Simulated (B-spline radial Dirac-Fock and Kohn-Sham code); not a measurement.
Z = 97 (berkelium), transition energy 92 keV. Calculated with an atomic code on a B-spline grid, using a Dirac-Hartree-Slater potential of the neutral atom with a Latter tail (no hole, which puts coefficients of high multipoles low close above an edge), finite nucleus with surface currents. The K shell is not open to conversion at this energy. Subshells that would emit electrons below 1 keV are left out.

Task: A pure transition shows α(L) = 563, L1/L2 = 0.0454 and L1/L3 = 0.0842. What is its multipolarity?
A. M1
B. E2
C. M4
D. M2
E. M3
F. E4
G. E1
H. E3

Result: H. For comparison, α(L), L1/L2, L1/L3 are E1 0.135, 1.32, 1.58; E2 22.2, 0.0526, 0.0822; E4 7720, 0.0399, 0.0770; M1 7.50, 7.47, 216; M2 124, 9.40, 3.44; M3 2370, 7.99, 0.464; M4 38000, 6.67, 0.168.
